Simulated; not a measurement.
All-electron atom: Cf IV in [Rn] 5f6.5 6d2 7s0.5 (fractional occupations, a model configuration). Calculated with a radial shooting solver on a logarithmic mesh with Libxc functionals: Dirac Kohn-Sham, PBEsol, spin-unpolarised, spherical densities, finite nucleus; open shells fill j = l - 1/2 first; Fermi nuclear charge, rms radius 5.84 fm (estimated from 0.836 A^(1/3) + 0.57 fm).

X-ray form factor f0, the Fourier transform of the density (f0(0) = 95):

sin(theta)/lambda (1/angstrom)  f0 (electrons)
0.05                                    93.981
0.1                                     91.175
0.15                                    87.182
0.2                                     82.635
0.25                                    78.004
0.3                                     73.560
0.4                                     65.657
0.5                                     59.109
0.6                                     53.647
0.8                                     44.961
1                                       38.363
1.25                                    32.057
1.5                                     27.053
2                                       19.689

The run behind this needed 0.29 s of wall time on one thread (processor not recorded).
